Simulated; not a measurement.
Geometry (Å), basis def2-SVP:
```xyz
3

Al     1.04668     0.24044     0.15283
Cl    -0.52138     1.19313    -1.25033
Cl    -0.27903    -1.37700     1.13346
```

Output of a run of the program:

```
Functional definition: PBE0
integrals: 0.01 GiB planned
478 factors; integrals over basis functions are off by at most 6.0e-4 eV
mean field: 0.14 GiB planned
mean field evaluation 1: about -31625.3316 eV, gradient 7.2e0 eV
mean field evaluation 2: about -31625.4253 eV, gradient 4.9e0 eV
mean field evaluation 4: about -31625.4869 eV, gradient 3.5e-1 eV
mean field evaluation 8: about -31625.5247 eV, gradient 5.5e-3 eV
mean field -31625.52473962 eV, -1162.2165976303 hartree, gradient 3.8e-5 eV, S^2 0.000000; 0 other end points of the search recorded, 0 dependent functions left out
reference -31625.52476100 eV, -1162.2165984163 hartree; 24, 24 occupied and 30, 30 virtual orbitals, 478 factors
Total energy: -31625.52476100 eV, -1162.2165984163 hartree
```

Write an input that produces this run.

One answer among several that fit: 
Input:
```yaml
crystal:
  periodic: [false, false, false]
  atoms:
    - {symbol: Al, position_ang: [1.04668160, 0.24044427, 0.15282659]}
    - {symbol: Cl, position_ang: [-0.52137777, 1.19312956, -1.25033127]}
    - {symbol: Cl, position_ang: [-0.27902580, -1.37699871, 1.13346388]}
basis:
  gaussian:
    orbitals: def2-SVP
hamiltonian:
  xc: {name: PBE0}
total_charge: -1
```
